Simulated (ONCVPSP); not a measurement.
# LDA (Perdew-Wang 92) ONCV dataset for Pa, scalar-relativistic all-electron reference.

```
Element                 : Pa
Generator               : ONCVPSP 4.0.1
Type                    : optimised norm-conserving Vanderbilt (ONCV)
Functional              : LDA (Perdew-Wang 92)
Relativity              : scalar-relativistic
Frozen core             : [Xe] 4f14
Valence charge          : 23
Reference configuration : 5d10 5f2 6s2 6p6 6d1 7s1.5 7p0.5
Partial waves           : 6s+7s: rc 2.30 bohr, ncon 5, nbas 9, qcut 4.1 1/bohr, 2 projectors; 6p+7p: rc 2.60 bohr, ncon 4, nbas 8, qcut 6.1 1/bohr, 2 projectors; 5d+6d: rc 1.60 bohr, ncon 3, nbas 7, qcut 9.7 1/bohr, 2 projectors; 5f: rc 1.90 bohr, ncon 3, nbas 6, qcut 6.9 1/bohr, 3 projectors, debl 1.3 Ha
Local potential         : polynomial inside 1.10 bohr (lpopt 5, dvloc0 4 Ha)
Core correction         : Teter function, fcfact 4, rcfact 1.65
```

All-electron outer shells of the reference configuration (LDA (PZ), scalar-relativistic, ld1.x):

```tsv
shell	level (eV)	outermost node (bohr)	outermost maximum (bohr)
5s	-295.43	0.38	0.65
5p	-197.56	0.41	0.71
5d	-93.83	0.43	0.82
6s	-46.60	0.80	1.39
6p	-23.21	0.91	1.65
7s	-4.77	1.79	3.50
5f	-3.17	0.45	1.11
6d	-3.05	1.10	2.46
7p	-1.59	2.26	4.96
```

(1) Estimate the cutoffs (Ha) at which the residual kinetic energy of the hardest occupied pseudo-wave falls to 1 and 0.1 mHa per electron.

(2) Does the potential have ghost states?

(3) Tests: 5d10 5f2 6s2 6p6 6d1 7s2 7p0; 5d10 5f2 6s2 6p6 6d1 7s1 7p0; 5d10 5f2 6s2 6p6 6d1 7s0 7p0; 5d10 5f2 6s2 6p6 6d0 7s2 7p0. Which has the largest error in its energy relative to the reference configuration, and how large is it?

Answers

(1) 36 Ha and 57 Ha.

(2) Ghosts flagged at negative energy: s at -170.6 eV, p at -37.7 eV, d at -256.7 eV; no localised positive-energy state flagged. A true bound ghost makes a file unfit for plane-wave use.

(3) 5d10 5f2 6s2 6p6 6d1 7s0 7p0, with -9.3 meV (all-electron minus pseudo) on +17.35 eV.

Time and hardware: the ONCVPSP run behind this took 7.5 s on one thread (processor not recorded).
